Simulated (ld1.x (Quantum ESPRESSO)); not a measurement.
# Scattering properties, ultrasoft potential for Zr

- Element: zirconium (Zr)
- Generator: ld1.x (Quantum ESPRESSO) 7.5
- Type: ultrasoft
- Functional: LDA (PZ)
- Relativity: fully relativistic
- Frozen core: [Ar] 3d10
- Valence charge: 12
- Reference configuration: 4s2 4p6 4d2 5s1 5p1
- Partial waves: 4s (bound): rcut 1.60, rcutus 1.95 bohr; 5s (bound): rcut 1.60, rcutus 1.95 bohr; 4p (bound): rcut 2.25, rcutus 2.80 bohr; 5p (bound): rcut 2.25, rcutus 2.80 bohr; 4d (bound): rcut 1.30, rcutus 1.80 bohr; 4d channel at 4 Ry: rcut 1.30, rcutus 1.80 bohr
- Local potential: all-electron potential smoothed inside 2.10 bohr (lloc = -1)
- Core correction: none
- Augmentation charge: PSQ, inside the norm-conserving radii

Open shells are filled in proportion to 2j + 1 (rel_dist='average').

The phase is arctan(r·u′/u) with u = r·R(r), unwrapped; energies in Ry, scanned from -6 to 5 Ry. A pole is an energy at which the radial function vanishes at the test radius. The pseudo phase is shifted by a multiple of π to meet the all-electron one at the reference energy, and phase errors are pseudo minus all-electron; the curves can meet again beyond the range given. Levels narrower than the energy grid can be missing from the lists of poles.

Q: For each channel, where are the poles, and over which energies does the pseudopotential scatter like the atom?

A:

```json
{"channel": "s", "radius (bohr)": "3.06", "reference energy (Ry)": "-0.39", "poles, all-electron": "-4.08, 1.49", "poles, pseudo": "-4.08, 1.50", "unbroken range about the reference energy with phases within 0.05 rad": "below 3.9", "phase error 1 Ry above the reference energy (rad)": "+0.001"}
{"channel": "p1/2", "radius (bohr)": "3.06", "reference energy (Ry)": "-0.16", "poles, all-electron": "-2.52, 2.39", "poles, pseudo": "-2.52, 2.04", "unbroken range about the reference energy with phases within 0.05 rad": "below 2.2", "phase error 1 Ry above the reference energy (rad)": "-0.025"}
{"channel": "p3/2", "radius (bohr)": "3.06", "reference energy (Ry)": "-0.15", "poles, all-electron": "-2.38, 2.51", "poles, pseudo": "-2.38, 2.11", "unbroken range about the reference energy with phases within 0.05 rad": "below 2.2", "phase error 1 Ry above the reference energy (rad)": "-0.029"}
{"channel": "d3/2", "radius (bohr)": "3.06", "reference energy (Ry)": "-0.36", "poles, all-electron": "0.01, 4.32", "poles, pseudo": "0.01, 4.32", "unbroken range about the reference energy with phases within 0.05 rad": "the whole range", "phase error 1 Ry above the reference energy (rad)": "-0.000"}
{"channel": "d5/2", "radius (bohr)": "3.06", "reference energy (Ry)": "-0.35", "poles, all-electron": "0.03, 4.34", "poles, pseudo": "0.03, 4.35", "unbroken range about the reference energy with phases within 0.05 rad": "the whole range", "phase error 1 Ry above the reference energy (rad)": "-0.000"}
```

The ghost test of this file was not conclusive. Its overlap operator is not positive definite in a basis up to 400 Ry (lowest eigenvalue s -0.0045), so the file is unfit for use: the generalised eigenproblem breaks down once the basis is large enough, and its test numbers describe a broken file.

Phases in the s channel:

```csv
E (Ry),all-electron,pseudo
-6.00,1.424,1.424
-5.48,1.415,1.415
-4.96,1.403,1.403
-4.44,1.381,1.381
-3.92,-1.727,-1.727
-3.40,-1.767,-1.767
-2.88,-1.795,-1.795
-2.36,-1.832,-1.832
-1.84,-1.890,-1.890
-1.32,-2.000,-2.000
-0.80,-2.295,-2.295
-0.28,-3.448,-3.448
0.24,-4.348,-4.348
0.76,-4.581,-4.581
1.28,-4.684,-4.683
1.80,-4.749,-4.748
2.32,-4.805,-4.802
2.84,-4.866,-4.860
3.36,-4.955,-4.941
3.88,-5.137,-5.091
4.40,-5.782,-5.536
4.92,-7.148,-6.866
```

Run time: the calculation behind this took 3.8 s (wall time) on one thread (processor not recorded).
